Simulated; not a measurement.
```yaml
crystal:
  periodic: [true, true, true]
  atoms:
    - {symbol: C, position_ang: [-0.697832, 1.804354, 0.352146]}
    - {symbol: C, position_ang: [0.075954, 1.087490, 1.143132]}
    - {symbol: Si, position_ang: [0.363828, -0.743704, 1.002206]}
    - {symbol: Si, position_ang: [0.060155, -1.564638, -1.175985]}
    - {symbol: H, position_ang: [-1.133159, 1.427156, -0.598942]}
    - {symbol: H, position_ang: [-0.866650, 2.938676, 0.484963]}
    - {symbol: H, position_ang: [0.463867, 1.567645, 2.056111]}
    - {symbol: H, position_ang: [1.587431, -1.174328, 1.664960]}
    - {symbol: H, position_ang: [-1.214304, -1.210655, -1.661048]}
    - {symbol: H, position_ang: [1.189319, -1.161370, -2.120586]}
    - {symbol: H, position_ang: [0.264050, -3.087488, -1.061325]}
basis:
  gaussian: {orbitals: cc-pVTZ, fitting: {mean_field: cc-pVTZ-jkfit}}
magnetization: {spin_polarized: true, initial_magnetization: 1}
hamiltonian: {xc: {name: LC-wPBE}}
scf: {lower_state_search: off}
output: {forces: true}
```

```sh
$ dft run in.yaml --threads 4 --pin off --events-out ev --progress --plain --max-ram 10444MiB
```

How does the program answer? (Best estimate.)

Computed: The input was rejected before any iteration.
```
Error: YAML parse error: error: line 2 column 3: crystal: missing field `lattice` (a structure is typed as `lattice` and `atoms`, a molecule's as `atoms` in Å alone, or read from a run's directory, `checkpoint`)
 --> <input>:2:3
1 | crystal:
2 |   periodic: [true, true, true]
3 |   atoms:
4 |     - {symbol: C, position_ang: [-0.697832, 1.804354, 0.352146]}
```
